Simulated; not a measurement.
All-electron atom: Bi II in [Hg] 7s2 (not the ground configuration). All-electron calculation, Dirac Kohn-Sham, PBE, spin-unpolarised, spherical densities, point nucleus. Program: a radial shooting solver on a logarithmic mesh with Libxc functionals.

Normalised radial functions P(r) = r R(r) (large component), r in bohr:

r            7s1/2
0.0008348   0.0138
0.00115     0.0172
0.001596    0.0214
0.002198    0.0259
0.003027    0.0306
0.004168    0.0347
0.00574     0.0372
0.007968    0.0360
0.01097     0.0289
0.01511     0.0135
0.02081    -0.0104
0.02866    -0.0380
0.03947    -0.0564
0.05479    -0.0456
0.07545     0.0038
0.1039      0.0655
0.1431      0.0734
0.1971     -0.0124
0.2735     -0.1097
0.3767     -0.0611
0.5188      0.1076
0.7144      0.1634
0.9839     -0.0198
1.366      -0.2532
1.881      -0.2338
2.59        0.0789
3.567       0.4382
4.912       0.5393
6.819       0.3122
9.391       0.0900
12.93       0.0110

7s1/2: eigenvalue -7.510 eV, 6 radial nodes at r = 0.0183, 0.0740, 0.190, 0.426, 0.960, 2.43 bohr, <r> = 4.89 bohr, 90 % of the charge inside 6.87 bohr.

Run time: the run behind this took 0.25 s of wall time on one thread of Arm Neoverse N1. The host was shared with other jobs, which can slow a run.
